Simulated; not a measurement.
`C[CH2][Al]([OH])[OH]` + `P[SiH2][SeH]` → `[OH][Al]([OH])[SeH]` + `CC[SiH2]P`  (redistribution)

Computed with an electronic-structure code on PBE0-D4/def2-TZVP structures; ΔE is electronic, products minus reactants. CCSD(T)/CBS is the MP2 limit (def2-TZVPP, def2-QZVPP) plus CCSD(T) − MP2 in def2-TZVPP, frozen cores. DFT in def2-TZVPP. B3LYP here is the variant with VWN-RPA as its local correlation; programs differ in this. For Se outer-core shells are correlated without core-valence functions, which leaves a few kJ/mol of doubt a bond. Scalar relativity is left out up to krypton. One conformer a species, not always the lowest.

```csv
species,B3LYP energy (Eh)
`C[CH2][Al]([OH])[OH]`,-473.56925
`P[SiH2][SeH]`,-3035.53175
`[OH][Al]([OH])[SeH]`,-2796.54065
`CC[SiH2]P`,-712.57940
```

Task: Work out ΔE.

Result: ΔE = (-2796.54065) + (-712.57940) − (-473.56925) − (-3035.53175) = -0.01905 Eh = -12.0 kcal/mol. CCSD(T)/CBS gives -13.2 kcal/mol.

Task: What do rigid-rotor, harmonic-oscillator terms from PBE0-D4/def2-TZVP frequencies (298.15 K, 1 bar) make of the CCSD(T)/CBS value? (Best estimate.)

Result: the program gave: ΔZPE = +0.3 kcal/mol, ΔH = -12.9 kcal/mol, ΔS = -9 J/(mol·K), ΔG = -12.3 kcal/mol. Modes under 50 cm⁻¹ make the entropy rough.

Largest T1 diagnostic among the species: 0.011.

From BLYP to BHLYP (50 % exact exchange), in def2-TZVPP and without D4, ΔE moves by −2.1 kcal/mol. Leaving LDA and LC-ωPBE aside and taking each functional with its dispersion term where it has one, the values, not all of them listed here, spread over 1.9 kcal/mol, from r2SCAN0-D4 to BLYP-D4.

Wall times of runs on species here (7 to 13 atoms): BLYP-D4/def2-TZVPP single point (4 runs), 0.95 to 2.8 s each; PBE0-D4/def2-TZVPP single point (4 runs), 1.3 to 4.5 s each; MP2/def2-QZVPP single point (4 runs), 7 to 33 s each; PBE0-D4/def2-TZVP vibrational analysis (4 runs), 45 s to 2.8 min each. They ran on 2 to 4 threads of AMD EPYC 9R45 or Arm Neoverse V1 (where recorded). Some hosts were shared with other jobs. The program was a development build.
